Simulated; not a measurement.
A set of 12 reactions (redistribution), with CCSD(T)/CBS values in kJ/mol:

| reaction | ΔE |
| --- | --- |
| `C[SiH](O)[SnH3]` + `CNBO` → `C[SiH](O)BO` + `C[NH][SnH3]` | 185.6 |
| `N=C(N)[Se][SiH3]` + `O[SiH3]` → `[SiH3][SeH]` + `N=C(N)O[SiH3]` | 1.0 |
| `N[Si](F)(F)Cl` + `[NH2][GeH2][SiH](N)O` → `[NH2][GeH2][Si](N)(F)F` + `N[SiH](O)Cl` | -9.2 |
| `C[SiH2][O][ZnH]` + `CC(F)[SiH3]` → `C[CH](F)[ZnH]` + `C[SiH2]O[SiH3]` | -7.0 |
| `CS[BH][GeH3]` + `[NH2][Cd][NH2]` → `N[BH][GeH3]` + `C[S][Cd][NH2]` | -120.9 |
| `[CH3][GeH]([NH2])[NH2]` + `S[SiH2]S` → `[CH3][GeH]([NH2])[SH]` + `N[SiH2]S` | -34.7 |
| `[SiH3][CH2][AlH][SiH2]Cl` + `F[SiH2]Cl` → `[SiH3][CH2][AlH][Cl]` + `F[SiH2][SiH2]Cl` | -57.2 |
| `BCBC` + `O[Si](O)(Cl)[SiH](F)Cl` → `BCB(C)O` + `O[Si@H](Cl)[Si@H](F)Cl` | -26.8 |
| `C=C[Se]CO` + `Cl[SiH2]S[SiH2]Cl` → `OC[SeH]` + `C=C[SiH](Cl)S[SiH2]Cl` | -44.5 |
| `C[SiH2][B](C)[AlH2]` + `[SiH3][AsH2]` → `C[BH][AlH2]` + `C[SiH2][SiH2][AsH2]` | -17.5 |
| `C[CH2][SbH2]` + `O[SiH](O)/C=C/[SiH3]` → `C[CH2][SbH][SiH3]` + `C=C[SiH](O)O` | -41.3 |
| `B/C=C/O[SiH3]` + `S[SiH](Cl)[O][GaH2]` → `B/C=C\O[SiH2][GaH2]` + `O[SiH](S)Cl` | 100.5 |

Isolated molecules relaxed with PBE0-D4/def2-TZVP; ΔE leaves out vibrations. CBS: MP2 limit from def2 TZ/QZ plus the TZ coupled-cluster correction, frozen cores. This one scheme is used for every species. Double bonds are as drawn, so ΔE can hold a change between cis and trans. Functionals use def2-TZVPP. B3LYP here is the variant with VWN-RPA as its local correlation; programs differ in this. Elements past krypton have def2 core potentials. For As, Cd, Ga, Ge, Sb, Se, Sn outer-core shells are correlated without core-valence functions, which leaves a few kJ/mol of doubt a bond. Scalar relativity is left out up to krypton. Each species was taken in one conformer, which may not be the lowest. Close contacts that the SMILES don't draw, and that count in the energies: Cl···Al 2.50 Å in `[SiH3][CH2][AlH][SiH2]Cl`.

Task: Give the mean, mean absolute and largest difference (level minus CCSD(T)/CBS, kJ/mol) for: PBE-D4, PBE0-D4, B3LYP-D4, ωB97M-V, B2PLYP, PBE, r2SCAN, B3LYP, HF/def2-TZVPP, SCS-MP2/def2-TZVPP, CCSD/def2-TZVPP, CCSD(T)/def2-TZVPP, HF/def2-QZVPP, CCSD/CBS(def2). (Estimate.)

Result: the program gave:
| level | mean | mean absolute | largest |
| --- | --- | --- | --- |
| PBE-D4 | -0.4 | 5.3 | -20.7 |
| PBE0-D4 | -1.7 | 4.4 | -15.6 |
| B3LYP-D4 | -1.5 | 3.1 | -6.6 |
| ωB97M-V | -0.7 | 4.3 | -9.4 |
| B2PLYP | -0.4 | 3.3 | -6.5 |
| PBE | -1.0 | 5.2 | -21.5 |
| r2SCAN | 0.3 | 3.0 | 9.9 |
| B3LYP | -2.5 | 5.5 | -11.0 |
| HF/def2-TZVPP | -5.9 | 12.1 | -33.9 |
| SCS-MP2/def2-TZVPP | 1.8 | 3.3 | 15.5 |
| CCSD/def2-TZVPP | -0.4 | 2.5 | -8.7 |
| CCSD(T)/def2-TZVPP | 0.9 | 2.3 | 5.0 |
| HF/def2-QZVPP | -5.6 | 12.3 | -34.4 |
| CCSD/CBS(def2) | -1.3 | 2.0 | -5.8 |

The largest T1 diagnostic in the set is 0.015, for `C[SiH2][O][ZnH]` (customary mark 0.02).

CCSD(T)/CBS is a level of theory with its own doubt, and the functionals carry their triple-zeta basis error, so these figures describe this set and don't rank the functionals.

Wall-clock times of runs on species here (5 to 15 atoms): PBE-D4/def2-TZVPP single point (48 runs), 1.1 to 63 s each on 2 to 4 threads, plus one NVIDIA H100 GPU for 6 of the runs; B3LYP-D4/def2-TZVPP single point (48 runs), 1.2 to 23 s each on 2 to 4 threads, plus one NVIDIA H100 GPU for 6 of the runs; wB97M-V/def2-TZVPP single point (48 runs), 3.6 to 74 s each on 2 to 4 threads, plus one NVIDIA H100 GPU for 6 of the runs; MP2/def2-QZVPP single point (42 runs), 3.1 to 79 s each on 2 to 4 threads, plus one NVIDIA H100 GPU for 7 of the runs; PBE0-D4/def2-TZVP relaxation (48 runs), 5.5 s to 3.5 min each on 2 to 4 threads, plus one NVIDIA H100 GPU for 8 of the runs; PBE0-D4/def2-TZVP vibrational analysis (29 runs), 21 s to 8.1 min each on 2 to 4 threads, plus one NVIDIA H100 GPU for 2 of the runs. They ran on various AMD EPYC, Arm Neoverse and Intel Xeon processors (where recorded). Some hosts and some GPUs were shared, and the program was a development build.
